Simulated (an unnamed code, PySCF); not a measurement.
Ge(Cl)(Me)(OH)2 (CH5ClGeO2), SMILES [CH3][Ge]([OH])([OH])[Cl]. Atoms are numbered in the order given.

```xyz
10

C      2.0314    -0.2215    -0.5590
Ge     0.1302     0.0287    -0.3446
O     -0.8451    -0.9558    -1.4575
O     -0.2296     1.7394    -0.6175
Cl    -0.5357    -0.5485     1.6584
H      2.2826    -0.1567    -1.6275
H      2.5648     0.5660    -0.0087
H      2.3225    -1.2066    -0.1703
H     -1.4839    -1.5083    -0.9866
H     -1.1770     1.9195    -0.6889
```

Coordinates come from a B3LYP-D3(BJ)/def2-SVP optimisation. This is a generated structure with no PubChem entry under its InChIKey; it may be hypothetical. Other conformers were not sampled.

Two levels are set side by side: PBE-D3(BJ)/def2-SVP (unnamed code) and B3LYP-D3(BJ)/def2-SVP (unnamed code). Each level has its own optimised geometry; the coordinates shown are those of the second. Frequencies come from the Hessian of PySCF at each geometry. Differences are taken from unrounded values.

| quantity | B3LYP-D3(BJ) |
|---|---|
| mean bond length (Å) | 1.433 |
| bond C1–Ge2 (Å) | 1.930 |
| bond Ge2–O3 (Å) | 1.777 |
| bond Ge2–O4 (Å) | 1.769 |
| bond Ge2–Cl5 (Å) | 2.188 |
| bond C1–H6 (Å) | 1.100 |
| bond C1–H7 (Å) | 1.099 |
| bond C1–H8 (Å) | 1.098 |
| bond O3–H9 (Å) | 0.967 |
| bond O4–H10 (Å) | 0.967 |
| highest harmonic wavenumber (cm⁻¹) | 3839 |
| mean harmonic wavenumber (cm⁻¹) | 1188 |
| zero-point energy (kcal/mol) | 40.75 |

Task: What does PBE-D3(BJ) give, and how far is it from B3LYP-D3(BJ)? (An estimate is asked for; the answer gives what the named calculation found.)

Result: 
```csv
quantity,PBE-D3(BJ),PBE-D3(BJ) minus B3LYP-D3(BJ)
mean bond length (Å),1.442,0.009
bond C1–Ge2 (Å),1.934,0.005
bond Ge2–O3 (Å),1.792,0.014
bond Ge2–O4 (Å),1.783,0.014
bond Ge2–Cl5 (Å),2.195,0.007
bond C1–H6 (Å),1.107,0.007
bond C1–H7 (Å),1.106,0.007
bond C1–H8 (Å),1.105,0.007
bond O3–H9 (Å),0.976,0.009
bond O4–H10 (Å),0.976,0.009
highest harmonic wavenumber (cm⁻¹),3727,-111
mean harmonic wavenumber (cm⁻¹),1158,-30
zero-point energy (kcal/mol),39.72,-1.03
```

GGA bonds tend to be longer and softer than those of functionals with exact exchange. Differences between two approximate levels are no errors against the true value.
